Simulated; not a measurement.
Reactions of C$_{5}$H$_{14}$ClNO$_{2}$Si (`CCN(C)[Si](Cl)(OC)OC`).

Program: an electronic-structure code. Geometries: PBE0-D4/def2-TZVP. ΔE: electronic, gas phase. CBS: MP2 limit from def2 TZ/QZ plus the TZ coupled-cluster correction, frozen cores. This one scheme is used for every species, atoms too. DFT in def2-TZVPP. B3LYP here is the variant with VWN-RPA as its local correlation; programs differ in this. No spin–orbit coupling; open shells (•) take unrestricted orbitals. Spin–orbit coupling would lower the free atoms: a little for C, Cl, O, Si. For Se outer-core shells are correlated without core-valence functions, so the limit isn't a true one: a few kJ/mol of doubt a bond, and 10 to 20 or more in all where bonds break to atoms. Scalar relativity is left out up to krypton. Each species was taken in one conformer, which may not be the lowest.

```tsv
reaction	CCSD(T)/CBS(def2) (kJ/mol)
`CCN(C)[Si](Cl)(OC)OC` + `C[SeH]` → `CO[Si](Cl)(OC)[Se]C` + ethylmethylamine	5
`CCN(C)[Si](Cl)(OC)OC` + H₂ → `CO[SiH](Cl)OC` + ethylmethylamine	59
`CCN(C)[Si](Cl)(OC)OC` → 5 C• + Cl• + 14 H• + N• + 2 O• + Si•	?
`CCN(C)[Si](Cl)(OC)OC` + H₂S → `CO[Si](S)(Cl)OC` + ethylmethylamine	10
```

(1) Fill in the missing values. (Estimate.)

Largest T1 diagnostic: 0.012, for Si•.

Answers

(1) The program gave: `CCN(C)[Si](Cl)(OC)OC` → 5 C• + Cl• + 14 H• + N• + 2 O• + Si•: +9464.8 kJ/mol.

Wall-clock times of runs on species here (2 to 24 atoms): PBE0-D4/def2-TZVPP single point (8 runs), 0.05 to 19 s each on 2 to 6 threads, plus one NVIDIA H100 GPU for 4 of the runs; PBE0-D4/def2-TZVP relaxation (8 runs), 0.15 to 88 s each on 2 to 6 threads, plus one NVIDIA H100 GPU for 4 of the runs. The processor was AMD EPYC 7R13 (where recorded). Some hosts and some GPUs were shared, so the times are rough. The program was a development build.
